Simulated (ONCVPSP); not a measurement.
PBEsol ONCV dataset for Pa, scalar-relativistic all-electron reference.

protactinium, optimised norm-conserving Vanderbilt (ONCV), made with ONCVPSP 4.0.1 (PBEsol, scalar-relativistic). Core [Xe] 4f14, reference 5d10 5f2 6s2 6p6 6d1 7s2. Waves: 6s+7s: rc 2.00 bohr, ncon 4, nbas 8, qcut 5.5 1/bohr, 2 projectors; 6p: rc 2.35 bohr, ncon 4, nbas 8, qcut 5.8 1/bohr, 1 projector; 5d+6d: rc 1.80 bohr, ncon 5, nbas 9, qcut 6.9 1/bohr, 3 projectors, debl 1 Ha; 5f: rc 1.85 bohr, ncon 5, nbas 10, qcut 9.4 1/bohr, 2 projectors, debl 0.5 Ha. Local part: polynomial inside 1.70 bohr (lpopt 5, dvloc0 0 Ha). Core correction: none.

All-electron outer shells of the reference configuration (PBEsol, scalar-relativistic, ld1.x):

| shell | level (eV) | outermost node (bohr) | outermost maximum (bohr) |
| --- | --- | --- | --- |
| 5p | -196.84 | 0.41 | 0.71 |
| 5d | -93.07 | 0.43 | 0.82 |
| 6s | -45.73 | 0.80 | 1.39 |
| 6p | -22.42 | 0.91 | 1.65 |
| 7s | -4.19 | 1.79 | 3.54 |
| 6d | -2.39 | 1.10 | 2.46 |
| 5f | -2.37 | 0.45 | 1.11 |

Does the generator finish with these settings?

No. ONCVPSP 4.0.1 stopped with "ERROR pspot: first pseudo wave function has node, program will stop": the optimised pseudo-wave of the first projector has a node, so the radial equation cannot be inverted for a potential. It happened in the s channel.

Run time: the ONCVPSP run behind this lasted 0.53 s of wall time on one thread (processor not recorded).
